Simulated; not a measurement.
These are the eigenvalues of the occupied orbitals of an atom or ion with whole-number occupations (eV). Calculated with a radial shooting solver on a logarithmic mesh with Libxc functionals: scalar-relativistic Kohn-Sham, Wu-Cohen GGA, spin-polarised, spherical densities, finite nucleus; Fermi nuclear charge, rms radius of each element as measured or else 0.836 A^(1/3) + 0.57 fm.

| orbital | eigenvalue |
|---|---|
| 1s up | -98575.92 |
| 1s down | -98575.84 |
| 2s up | -17978.00 |
| 2s down | -17977.97 |
| 2p up | -15258.22 |
| 2p down | -15258.16 |
| 3s up | -4432.981 |
| 3s down | -4432.931 |
| 3p up | -3663.482 |
| 3p down | -3663.425 |
| 3d up | -2923.828 |
| 3d down | -2923.775 |
| 4s up | -1080.555 |
| 4s down | -1080.468 |
| 4p up | -828.4595 |
| 4p down | -828.3680 |
| 4d up | -550.8423 |
| 4d down | -550.7416 |
| 4f up | -248.2564 |
| 4f down | -248.1467 |
| 5s up | -232.8539 |
| 5s down | -232.6115 |
| 5p up | -159.1302 |
| 5p down | -158.8670 |
| 5d up | -77.5176 |
| 5d down | -76.9891 |
| 6s up | -51.9274 |
| 6s down | -49.6934 |
| 6p up | -35.6841 |

Which element is it, and in what charge state? The configuration may be excited. Open shells, if any, are filled with parallel spins first.

Answer. Z = 86, radon, charge +3: Rn3+ in [Hg] 6p3. The list shows which subshells hold electrons but not how many an open one holds; the 1s level, -3622.6 hartree, gives Z - s = 85.1 by -(Z - s)^2/2, which with screening and relativity narrows Z to a few neighbours, and the depths of the outer levels then fix element, charge and occupations together.

Cost: the calculation behind this needed 0.31 s of wall time on one thread (processor not recorded).
